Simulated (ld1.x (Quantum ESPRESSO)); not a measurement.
**Pseudopotential generation for molybdenum (Mo): ultrasoft, LDA (PZ), scalar-relativistic.**

Input for ld1.x (Quantum ESPRESSO) 7.5:

```
&input
   title='Mo', zed=42., rel=1, dft='PZ', iswitch=3,
   config='[Kr] 4d5 5s0 5p0',
   nld=3, rlderiv=4.20, eminld=-3.0, emaxld=5.0, deld=0.02
 /
 &inputp
   pseudotype=3, tm=.true., lloc=-1, rcloc=1.80,
   nlcc=.false.,
   which_augfun='PSQ', rmatch_augfun=1.25,
   file_pseudopw='Mo.UPF', file_wfcaegen='ae.wfc', file_wfcncgen='nc.wfc', file_beta='beta', file_chi='chi', file_wfcusgen='us.wfc'
 /
6
5S  1  0   0.00   0.00  2.20  2.65  0.0
5S  1  0   0.00   1.50  2.20  2.65  0.0
5P  2  1   0.00   0.00  3.20  3.85  0.0
5P  2  1   0.00   2.25  3.20  3.85  0.0
4D  3  2   5.00   0.00  1.25  1.65  0.0
4D  3  2   0.00  -0.05  1.25  1.65  0.0
 &test
   configts(1)='4d5 5s0 5p0'
 /
```

Command:

```bash
ld1.x < Mo.in > Mo.out
```

The program printed (shortened: banner, matrices, multipoles, cross overlaps and the repeated all-electron block are left out):

```
Program LD1 v.7.5
     --------------------------- All-electron run ----------------------------

     Mo
     scalar relativistic calculation

     atomic number is 42.00
     dft =PZ   lsd =0 sic =0 latt =0  beta=0.20 tr2=1.0E-14
     Exchange-correlation= PZ
                           (   1   1   0   0   0   0   0)
     mesh =1229 r(mesh) = 100.71859 a.u. xmin = -7.00 dx = 0.01250
     1 Ry =  13.60569312 eV, c = 137.03599908

     n l     nl                  e(Ry)          e(Ha)          e(eV)
     1 0     1S 1( 2.00)     -1455.4243      -727.7122    -19802.0568
     2 0     2S 1( 2.00)      -206.0329      -103.0164     -2803.2202
     2 1     2P 1( 6.00)      -184.3820       -92.1910     -2508.6445
     3 0     3S 1( 2.00)       -35.4415       -17.7207      -482.2058
     3 1     3P 1( 6.00)       -28.3467       -14.1734      -385.6767
     4 0     4S 1( 2.00)        -5.2379        -2.6190       -71.2659
     4 1     4P 1( 6.00)        -3.3413        -1.6706       -45.4603
     3 2     3D 1(10.00)       -16.7638        -8.3819      -228.0831
     4 2     4D 1( 5.00)        -0.7836        -0.3918       -10.6619
     5 0     5S 1( 0.00)        -0.7461        -0.3730       -10.1506
     5 1     5P 1( 0.00)        -0.4462        -0.2231        -6.0713

     final scf error:  6.4E-15 reached in  27 iterations

     Etot =   -8088.307543 Ry,   -4044.153771 Ha, -110047.030311 eV

     Ekin =    8337.326284 Ry,    4168.663142 Ha,  113435.102885 eV
     Encl =  -19481.115903 Ry,   -9740.557952 Ha, -265054.084676 eV
     Eh   =    3293.597018 Ry,    1646.798509 Ha,   44811.670298 eV
     Exc  =    -238.114941 Ry,    -119.057471 Ha,   -3239.718818 eV

     normalization and overlap integrals

     s(1S/1S) =  1.000000  <r> =   0.0352  <r2> =    0.0017  r(max) =   0.0229
     s(2S/2S) =  1.000000  <r> =   0.1539  <r2> =    0.0279  r(max) =   0.1303
     s(2P/2P) =  1.000000  <r> =   0.1340  <r2> =    0.0219  r(max) =   0.1041
     s(3S/3S) =  1.000000  <r> =   0.4297  <r2> =    0.2116  r(max) =   0.3819
     s(3P/3P) =  1.000000  <r> =   0.4312  <r2> =    0.2165  r(max) =   0.3771
     s(4S/4S) =  1.000000  <r> =   1.1068  <r2> =    1.3910  r(max) =   0.9874
     s(4P/4P) =  1.000000  <r> =   1.2377  <r2> =    1.7609  r(max) =   1.0643
     s(3D/3D) =  1.000000  <r> =   0.4156  <r2> =    0.2078  r(max) =   0.3206
     s(4D/4D) =  1.000000  <r> =   1.8953  <r2> =    4.4027  r(max) =   1.3838
     s(5S/5S) =  1.000000  <r> =   3.2143  <r2> =   11.6916  r(max) =   2.7866
     s(5P/5P) =  1.000000  <r> =   4.0705  <r2> =   18.8520  r(max) =   3.4898

     ------------------------ End of All-electron run ------------------------

     --------------------- Generating US pseudopotential ---------------------

      Generating local potential from pseudized AE potential:
      Matching radius rcloc =   1.8000

      Local pseudo, rcloc= 1.799 Estimated cut-off energy=     7.49 Ry
      Wfc-us  5S rcutus= 2.618  Estimated cut-off energy=     6.31 Ry
      Wfc-us  5S rcutus= 2.618  Estimated cut-off energy=    10.23 Ry
      Wfc-us  5P rcutus= 3.809  Estimated cut-off energy=     5.27 Ry
      Wfc-us  5P rcutus= 3.809  Estimated cut-off energy=     5.24 Ry
      Wfc-us  4D rcutus= 1.669  Estimated cut-off energy=    40.49 Ry
      Wfc-us  4D rcutus= 1.669  Estimated cut-off energy=    42.57 Ry

     Q pseudized with Bessel functions
     Expected ecutrho=     324.2481 due to l1=  2   l2=  2

     ------------------- End of pseudopotential generation -------------------

     Computing logarithmic derivative in   4.18330
     Computing logarithmic derivative in   4.18330
     Computing the partial wave expansion
     R is outside the sphere for l=    0 j= 0.00
     R is outside the sphere for l=    0 j= 0.00
     R is outside the sphere for l=    1 j= 0.00
     R is outside the sphere for l=    1 j= 0.00
     R is outside the sphere for l=    2 j= 0.00
     R is outside the sphere for l=    2 j= 0.00

     ---------------------- Testing the pseudopotential ----------------------

     Mo
     scalar relativistic calculation

     atomic number is 42.00   valence charge is  6.00
     dft =PZ   lsd =0 sic =0 latt =0  beta=0.20 tr2=1.0E-14
     mesh =1229 r(mesh) = 100.71859 xmin = -7.00 dx = 0.01250

     n l     nl             e AE (Ry)        e PS (Ry)    De AE-PS (Ry)
     3 2     4D   1( 5.00)       -0.78364       -0.78364        0.00000
     1 0     5S   1( 0.00)       -0.74605       -0.74606        0.00000
     2 1     5P   1( 0.00)       -0.44623       -0.44623        0.00000

     eps = 1.1E-15  iter =  4

     Etot =   -8088.307543 Ry,   -4044.153771 Ha, -110047.030311 eV
     Etotps =   -14.935460 Ry,      -7.467730 Ha,    -203.207283 eV

     Ekin =      17.885522 Ry,       8.942761 Ha,     243.344927 eV
     Encl =     -40.571864 Ry,     -20.285932 Ha,    -552.008329 eV
     Ehrt =      12.022015 Ry,       6.011008 Ha,     163.567847 eV
     Ecxc =      -3.290594 Ry,      -1.645297 Ha,     -44.770815 eV
     Epseu=      -0.980539 Ry,      -0.490269 Ha,     -13.340913 eV

     ---------------------- End of pseudopotential test ----------------------
```

Note: ghost state, extra bound levels that the all-electron valence spectrum of the same l lacks: s at -53.7 eV. A true bound ghost makes a file unfit for plane-wave use.

Generation and configuration tests took about 0.89 s on one core of a shared server CPU.

Transferability test of the new file with ld1.x, input:

```
&input
   title='Mo', zed=42., rel=1, dft='PZ', iswitch=2,
   config='[Kr] 4d5 5s0 5p0'
 /
 &test
   file_pseudo='Mo.UPF', nconf=10,
   configts(1)='4d5 5s0 5p0',
   configts(2)='4d5 5s1 5p0',
   configts(3)='4d4 5s0 5p0',
   configts(4)='4d3 5s0 5p0',
   configts(5)='4d4 5s2 5p0',
   configts(6)='4d4 5s1 5p1',
   configts(7)='4d5 5s0 5p1',
   configts(8)='4d6 5s0 5p0',
   configts(9)='4d5 5s0 5p0', lsdts(9)=1,
   configts(10)='4d5 5s1 5p0', lsdts(10)=1
 /
```

```bash
ld1.x < Mo.test.in > Mo.test.out
```

Pseudopotential blocks of its output, shortened (energy terms left out):

```
     ---------------------- Testing the pseudopotential ----------------------

     n l     nl             e AE (Ry)        e PS (Ry)    De AE-PS (Ry)
     3 2     4D   1( 5.00)       -0.78364       -0.78364        0.00000
     1 0     5S   1( 0.00)       -0.74605       -0.74606        0.00000
     2 1     5P   1( 0.00)       -0.44623       -0.44623        0.00000

     eps = 1.1E-15  iter =  4

     Etot =   -8088.307543 Ry,   -4044.153771 Ha, -110047.030311 eV
     Etotps =   -14.935460 Ry,      -7.467730 Ha,    -203.207283 eV

     ---------------------- End of pseudopotential test ----------------------
```

The test run then stopped with an error in chargeps: “negative rho”.
